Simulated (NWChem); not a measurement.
|  | SMILES | formula | geometry optimised at |
|---|---|---|---|
| A | Br[Te]I | TeIBr | PBE0/def2-SVP |
| B | [Cl][Hg][Cl] | HgCl2 | PBE0/def2-SVP |
| C | Cl[Te]Cl | TeCl2 | PBE0/def2-SVP |
| D | [Cl][Zn][Cl] | ZnCl2 | PBE0/def2-SVP |

Task: Rank by static isotropic polarisability, lowest first, as NWChem gives it at CAM-B3LYP/def2-SVPD; def2 core potentials past Kr.

Result: D (49.1 bohr³), B (60.1 bohr³), C (69.2 bohr³), A (101.5 bohr³)
